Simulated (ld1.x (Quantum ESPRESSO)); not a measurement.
# Debugging a pseudopotential input (Mo, ld1.x (Quantum ESPRESSO) 7.5)

Command:

```bash
ld1.x < Mo.in > Mo.out
```

Input:

```
&input
   title='Mo', zed=42., rel=1, dft='PZ', iswitch=3,
   config='[Kr] 4d4 5s0 5p0',
   nld=3, rlderiv=2.60, eminld=-8.0, emaxld=5.0, deld=0.04
 /
 &inputp
   pseudotype=2, tm=.true., lloc=-1,
   nlcc=.false.,
   file_pseudopw='Mo.UPF', file_wfcaegen='ae.wfc', file_wfcncgen='nc.wfc', file_beta='beta', file_chi='chi'
 /
3
4S  1  0   2.00   0.00  1.65  1.65  0.0
4P  2  1   6.00   0.00  1.20  1.20  0.0
4D  3  2   4.00   0.00  2.40  2.40  0.0
 &test
   configts(1)='4s2 4p6 4d4 5s0 5p0'
 /
```

Output:

```
Program LD1 v.7.5

 %%%%%%%%%%%%%%%%%%%%%%%%%%%%%%%%%%%%%%%%%%%%%%%%%%%%%%%%%%%%%%%%%%%%%%%%%%%%%%
     Error in routine ld1_readin (1):
     rcloc must be positive
 %%%%%%%%%%%%%%%%%%%%%%%%%%%%%%%%%%%%%%%%%%%%%%%%%%%%%%%%%%%%%%%%%%%%%%%%%%%%%%

     stopping ...
```

This input was made by a single change from one that runs to its end. What was changed?

The change: rcloc left out although the local part is a smoothed all-electron potential. The program refuses the input: "ld1_readin: rcloc must be positive".
